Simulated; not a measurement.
Ideal-gas functions of `FB1C=CO1` at 800 K and 1 bar, from a frequency run at PBE0-D4/def2-TZVP.

Molar mass 71.85 g/mol, point group Cs (symmetry number 1), electronic degeneracy 1, moments of inertia 36.778, 100.174, 136.952 u Å². Harmonic wavenumbers (cm⁻¹, unscaled): 156, 404, 633, 660, 743, 805, 917, 958, 1062, 1107, 1297, 1522, 1608, 3209, 3317.

Use S(trans) = R[1.5 ln M + 2.5 ln T − 1.1517]; rotational temperatures θ = 24.2544 K / I; S(rot) = R[ln(√π/σ · √(T³/θAθBθC)) + 1.5]; for each mode x = 1.438777 ν̃/T, S = R[x/(eˣ − 1) − ln(1 − e⁻ˣ)] and H = RT x/(eˣ − 1); 1 cm⁻¹ = 0.0119627 kJ/mol; R = 8.31446 J/(mol·K).

**Question.** By hand: the entropy, in J/(mol·K).

**Answer.** Translation 182.7. Rotation: θ = 0.6595, 0.2421, 0.1771 K, giving 115.4. Vibration, mode by mode: 18.91, 11.15, 7.67, 7.36, 6.50, 5.93, 5.04, 4.75, 4.09, 3.84, 2.93, 2.13, 1.89, 0.18, 0.15, in all 82.5. Electronic 0.0. Sum 380.6 J/(mol·K).

**Question.** By hand: H − E and G − E in kJ/mol, counted from the electronic energy.

**Answer.** Zero-point energy ½ × 18398 × 0.0119627 = 110.0; thermal vibration 37.1; translation, rotation and pV give 4 RT = 26.6. H − E = 173.7 kJ/mol, and G − E = 173.7 − 800 × 380.6/1000 = -130.8 kJ/mol.

Vibration gives 22 % of the entropy.

Wall-clock times of runs on this molecule (7 atoms): PBE0-D4/def2-TZVP relaxation, 29 s; PBE0-D4/def2-TZVP vibrational analysis, 92 s. They ran on 2 threads of Arm Neoverse V1. The hosts were shared with other jobs. The program was a development build.
